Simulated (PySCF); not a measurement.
# Structure elucidation problem

Molecular formula: C$_{5}$H$_{7}$ClO$_{2}$. Simulated spectra:

1H NMR (400 MHz, computed): δ 3.58 (m, 1H), 3.49 (s, 3H), 2.30 (m, 1H), 1.55 (m, 1H), 0.85 (m, 1H).

13C{1H} NMR (computed): δ 178.5, 67.2, 60.3, 33.7, 18.7.

- σ from GIAO-PBE0/pcSseg-1
- geometry from GFN2-xTB
- run in PySCF 2.14.0 with density-fitted response routines
- no relativistic terms, rapidly exchanging positions averaged, gas phase, one conformer

Referencing at the same level of theory: 1H and 13C against TMS.

**Question.** Choose the structure that fits.
A. CO/C=C(/C)C(=O)Cl
B. CO[C@@H]1C[C@@H]1C(=O)Cl
C. C=C(Cl)OC(=O)CC

**Answer.** B. 

Rings plus π bonds: 2 (1 ring in the answer). 5 carbon signals for 5 carbons: no two carbons are equivalent. Carbon types of the structure: 1 × C, 2 × CH, 1 × CH2, 1 × CH3, which accounts for all hydrogens. δC 178.5: carbonyl carbon. δC 67.2, 33.7, 18.7: three-membered-ring carbon. δC 60.3: methyl carbon bonded to O; the inductive effect lowers its shielding. δH 3.58, 2.30, 1.55, 0.85: hydrogen on a three-membered-ring carbon. δH 3.49: hydrogen on a methyl carbon bonded to O; its carbon carries O, an electronegative neighbour.

The others: C=C(Cl)OC(=O)CC would give 4 signals for carbon-bound and other non-exchanging H, not 5; CO/C=C(/C)C(=O)Cl would give 3 signals for carbon-bound and other non-exchanging H, not 5.

Carbons that carry Cl, above all several Cl atoms, come out too deshielded, partly because spin–orbit coupling is missing. Shifts are as computed. Against solution values, carbons near 30 ppm lie about +3 ppm off and those near 130 ppm about +5 ppm; carbons on Cl a further +6 ppm. Of 1211 compounds with measured shifts, 218 miss one by over three times the rms of a fit or turn the order of signals round; such compounds aren't used in these exercises. Multiplicities follow the n + 1 count of equivalent neighbours, as no J values were calculated; m marks all less simple cases, F and P coupling included.

Timing: 3 timed runs behind this (PBE0/pcSseg-1 NMR shielding; inputs of 15 atoms) took 22 to 23 s of wall time each, on one thread of Arm Neoverse V1 or Arm Neoverse V2 (where recorded). Some hosts were shared with other jobs.
